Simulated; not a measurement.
Energy difference R1 → P1 + P2, each structure at its B3LYP-D3(BJ)/def2-TZVP stationary point, reached from a drawn start (curvature not checked).
R1: F3Y (SMILES [F][Y]([F])[F]), charge 0, multiplicity 1.
P1, F2Y (SMILES [F][Y][F]) (charge 0, multiplicity 2):
```xyz
3

Y      0.0037     0.0050    -0.6946
F      1.6818    -0.0060     0.3562
F     -1.6854     0.0010     0.3383
```
P2: F atom, charge 0, multiplicity 2.

P less R. No zero-point or thermal terms; singlets are restricted closed shells; open shells are unrestricted; no spin–orbit coupling. The spin states of the d-block species are the ones drawn and need not be the lowest.

Correlated levels freeze the cores.

Codes used: unnamed code (Gaussian orbitals). All values are computed, each at the level named. Elements past Kr take the def2 small-core potentials, without spin–orbit coupling.

Problem. Estimate the reaction energy that SCS-MP2/def2-QZVPP returns for this input.

Solution. 7.01 eV

Problem. Estimate the reaction energy that HF/def2-QZVPP returns for this input.

Solution. 4.97 eV

Problem. What is the computed reaction energy (r2SCAN/def2-TZVPP)?

Solution. 6.63 eV

The program is a quantum-chemistry and plane-wave code.
